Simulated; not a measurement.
Th47+, configuration [Kr] 4d7.

Method: Dirac Kohn-Sham, LB94 model potential, spin-unpolarised, spherical densities, finite nucleus; open shells fill j = l - 1/2 first; Fermi nuclear charge, rms radius 5.7848 fm; computed with a radial shooting solver on a logarithmic mesh with Libxc functionals.

Energy parts (hartree):
| part | energy |
|---|---|
| kinetic | 30630.3388 |
| electron-nucleus | -60696.3452 |
| Hartree | 5405.2939 |
(The LB94 potential has no energy functional, so no total or exchange-correlation energy is given.)

Orbitals (lengths in bohr, moments of r in powers of bohr; r(max) is where P^2 peaks):
| orbital | occ. | eigenvalue (hartree) | r(max) |
|---|---|---|---|
| 1s1/2 | 2 | -4125.660 | 0.008446 |
| 2s1/2 | 2 | -832.8656 | 0.05015 |
| 2p1/2 | 2 | -806.8132 | 0.03593 |
| 2p3/2 | 4 | -679.7270 | 0.04464 |
| 3s1/2 | 2 | -269.8076 | 0.1410 |
| 3p1/2 | 2 | -257.9019 | 0.1306 |
| 3p3/2 | 4 | -228.2643 | 0.1476 |
| 3d3/2 | 4 | -209.1382 | 0.1136 |
| 3d5/2 | 6 | -203.0251 | 0.1182 |
| 4s1/2 | 2 | -120.1939 | 0.3028 |
| 4p1/2 | 2 | -114.8953 | 0.2973 |
| 4p3/2 | 4 | -105.6134 | 0.3258 |
| 4d3/2 | 4 | -97.23623 | 0.3088 |
| 4d5/2 | 3 | -95.33992 | 0.3166 |

The highest occupied level is 4d5/2 at -2594.3 eV. The electron density at the nucleus is 5.219e+06 e/bohr^3.

Run time: the run behind this took 0.1 s of wall time on one thread (processor not recorded).
